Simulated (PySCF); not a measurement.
Someone meant to run TPSS/def2-SVPD in PySCF on IRb (SMILES [Rb][I]), singlet, at a GFN2-xTB geometry (such geometries of metal compounds can be far from the true shape) (core potentials on I, Rb).

PySCF was given this input:
```python
from pyscf import gto, scf, dft

mol = gto.Mole()
mol.atom = '''
    Rb   -0.000000   -0.000000   -1.915349
    I     0.000000    0.000000    1.337130
'''
mol.basis = 'def2-svpd'
mol.ecp = {'I': 'def2-svpd', 'Rb': 'def2-svpd'}
mol.charge = 0
mol.spin = 0
mol.verbose = 4
mol.build()

mf = dft.RKS(mol)
mf.xc = 'tpss,lyp'
mf.kernel()
```

It wrote (shortened):

```
PySCF version 2.14.0

[INPUT] verbose = 4
[INPUT] num. atoms = 2
[INPUT] num. electrons = 34
[INPUT] charge = 0
[INPUT] spin (= nelec alpha-beta = 2S) = 0
[INPUT] symmetry False subgroup None
[INPUT] Mole.unit = angstrom
[INPUT] Symbol           X                Y                Z      unit          X                Y                Z       unit  Magmom
[INPUT]  1 Rb     0.000000000000   0.000000000000  -1.915349000000 AA    0.000000000000   0.000000000000  -3.619485042960 Bohr   0.0
[INPUT]  2 I      0.000000000000   0.000000000000   1.337130000000 AA    0.000000000000   0.000000000000   2.526809492940 Bohr   0.0

nuclear repulsion = 36.6074223559937
number of shells = 24
number of NR pGTOs = 108
number of NR cGTOs = 62
basis = def2-svpd
ecp = {'I': 'def2-svpd', 'Rb': 'def2-svpd'}

******** <class 'pyscf.dft.rks.RKS'> ********
method = RKS
initial guess = minao
damping factor = 0
level_shift factor = 0
DIIS = <class 'pyscf.scf.diis.CDIIS'>
diis_start_cycle = 1
diis_space = 8
diis_damp = 0
SCF conv_tol = 1e-09
SCF conv_tol_grad = None
SCF max_cycles = 50
direct_scf = True
direct_scf_tol = 1e-13
XC library pyscf.dft.libxc version 7.1.2
    S. Lehtola, C. Steigemann, M. J. T. Oliveira, and M. A. L. Marques,  SoftwareX 7, 1–5 (2018)
XC functionals = tpss,lyp
    J. Tao, J. P. Perdew, V. N. Staroverov, and G. E. Scuseria,  Phys. Rev. Lett. 91, 146401 (2003)
    J. P. Perdew, J. Tao, V. N. Staroverov, and G. E. Scuseria,  J. Chem. Phys. 120, 6898 (2004)
    C. Lee, W. Yang, and R. G. Parr,  Phys. Rev. B 37, 785 (1988)
    B. Miehlich, A. Savin, H. Stoll, and H. Preuss,  Chem. Phys. Lett. 157, 200 (1989)
radial grids:
    Treutler-Ahlrichs [JCP 102, 346 (1995); DOI:10.1063/1.469408] (M4) radial grids

becke partition: Becke, JCP 88, 2547 (1988); DOI:10.1063/1.454033
pruning grids: <function nwchem_prune>
grids dens level: 3
symmetrized grids: False
atomic radii adjust function: <function treutler_atomic_radii_adjust>
small_rho_cutoff = 0
Set gradient conv threshold to 3.16228e-05
Initial guess from minao.
tot grids = 43872
init E= -287.534551494735
  HOMO = -1.1208335572745  LUMO = -0.596922000484243  gap/eV = 14.25636
cycle= 1 E= -319.836340288885  delta_E= -32.3  |g|= 3.25  |ddm|= 9.51
  HOMO = -0.0175359520996115  LUMO = -0.00502573304167608  gap/eV = 0.34042
cycle= 2 E= -314.633305325727  delta_E=  5.2  |g|=  3.5  |ddm|= 9.79
  HOMO = -0.571372542512534  LUMO = -0.250128545061621  gap/eV = 8.74149
cycle= 3 E= -321.173027420943  delta_E= -6.54  |g|= 0.97  |ddm|= 6.62
  HOMO = -0.192009513806685  LUMO = -0.0877608519618507  gap/eV = 2.83675
cycle= 4 E= -321.5655509971  delta_E= -0.393  |g|= 0.195  |ddm|= 2.25
  HOMO = -0.142785379121541  LUMO = -0.077988232863901  gap/eV = 1.76322
cycle= 5 E= -321.574342326337  delta_E= -0.00879  |g|= 0.0981  |ddm|= 0.434
  HOMO = -0.153213035431039  LUMO = -0.0831067726453352  gap/eV = 1.90769
cycle= 6 E= -321.57800663563  delta_E= -0.00366  |g|= 0.0246  |ddm|= 0.151
  HOMO = -0.158534309062072  LUMO = -0.0821945796722119  gap/eV = 2.07731
cycle= 7 E= -321.578268276585  delta_E= -0.000262  |g|= 0.0107  |ddm|= 0.0828
  HOMO = -0.156407026174129  LUMO = -0.082146783041984  gap/eV = 2.02072
cycle= 8 E= -321.578327734155  delta_E= -5.95e-05  |g|= 0.000623  |ddm|= 0.026
  HOMO = -0.156325758172369  LUMO = -0.0822359056235156  gap/eV = 2.01609
cycle= 9 E= -321.578327954378  delta_E= -2.2e-07  |g|= 9.53e-05  |ddm|= 0.00176
  HOMO = -0.156303664585977  LUMO = -0.0822490047529323  gap/eV = 2.01513
cycle= 10 E= -321.578327958259  delta_E= -3.88e-09  |g|= 2.22e-05  |ddm|= 0.000315
  HOMO = -0.156309573711384  LUMO = -0.0822499055717199  gap/eV = 2.01527
cycle= 11 E= -321.578327958572  delta_E= -3.13e-10  |g|= 9.24e-07  |ddm|= 7.56e-05
  HOMO = -0.156309527214951  LUMO = -0.082250006776988  gap/eV = 2.01526
Extra cycle  E= -321.578327958572  delta_E= -2.27e-13  |g|= 9.86e-07  |ddm|= 3.15e-06
converged SCF energy = -321.578327958572
```

**Question.** Diagnose this run.

**Answer.** The correlation part of another functional was typed. The run ends without an error, but with the wrong result: -321.57833 Eh against -321.77044 Eh for the correct input (120.5 kcal/mol). Signs: functional in use tpss,lyp in place of tpss. Mend: 'tpss'.
```diff
 mf = dft.RKS(mol)
-mf.xc = 'tpss,lyp'
+mf.xc = 'tpss'
 mf.kernel()
```
